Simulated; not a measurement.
`C[Se]BCl` + `O[SiH3]` → `[SiH3]OBCl` + `C[SeH]` at 298.15 K and 1 bar (ligand exchange at a B–Se bond).

Gas-phase electronic energies from the program, PBE0-D4/def2-TZVP geometries. CCSD(T)/CBS adds triple-zeta CCSD(T) − MP2 to the extrapolated MP2 energy (def2 sets, frozen cores). This one scheme is used for every species. For Se outer-core shells are correlated without core-valence functions, which leaves a few kJ/mol of doubt a bond. Scalar relativity is left out up to krypton. One conformer a species, not always the lowest.

```tsv
species	CCSD(T)/CBS energy (Eh)	H − E (kJ/mol)	S (J/(mol·K))
`C[Se]BCl`	-2925.79549	154.5	337.2
`O[SiH3]`	-366.69042	113.6	257.8
`[SiH3]OBCl`	-851.35221	134.0	324.4
`C[SeH]`	-2441.15625	129.5	267.5
```

H − E and S are ideal-gas, rigid-rotor, harmonic terms from PBE0-D4/def2-TZVP, for one conformer and one mirror image of each species. 1 Eh = 2625.50 kJ/mol, R = 8.31446 J/(mol·K).

**Question.** By hand: ΔE, ΔH, ΔS and ΔG.

**Answer.** ΔE = (-851.35221) + (-2441.15625) − (-2925.79549) − (-366.69042) = -0.02255 Eh = -59.2 kJ/mol. Δ(H − E) = 134.0 + 129.5 − 154.5 − 113.6 = -4.6, so ΔH = -63.8 kJ/mol. ΔS = 324.4 + 267.5 − 337.2 − 257.8 = -3.1 J/(mol·K). ΔG = -63.8 − 298.15 × (-3.1)/1000 = -62.9 kJ/mol.

**Question.** By hand: the equilibrium constant, and the temperature at which ΔG would vanish if ΔH and ΔS stayed fixed.

**Answer.** log₁₀ K = −ΔG/(RT ln 10) = 11.0. ΔG = 0 at ΔH/ΔS = 20581 K, far beyond where these terms or the molecules hold.

The number of gas molecules stays the same, so ΔS is small and ΔH decides. A doubt of 5 kJ/mol in ΔE shifts log₁₀ K by 0.9 here. Other conformers and mirror images would add mixing entropy, several J/(mol·K) or more a flexible species. These are equilibria of isolated gas molecules and say nothing of rates. Largest T1 diagnostic: 0.012 (customary marks: 0.02 for closed shells, 0.045 for open ones).

Wall times of runs on species here (6 to 8 atoms): PBE0-D4/def2-TZVP relaxation (4 runs), 6 to 76 s each; PBE0-D4/def2-TZVP vibrational analysis (4 runs), 22 s to 3.2 min each. They ran on 2 to 4 threads of Arm Neoverse V1 (where recorded). Some hosts were shared, and the program was a development build.
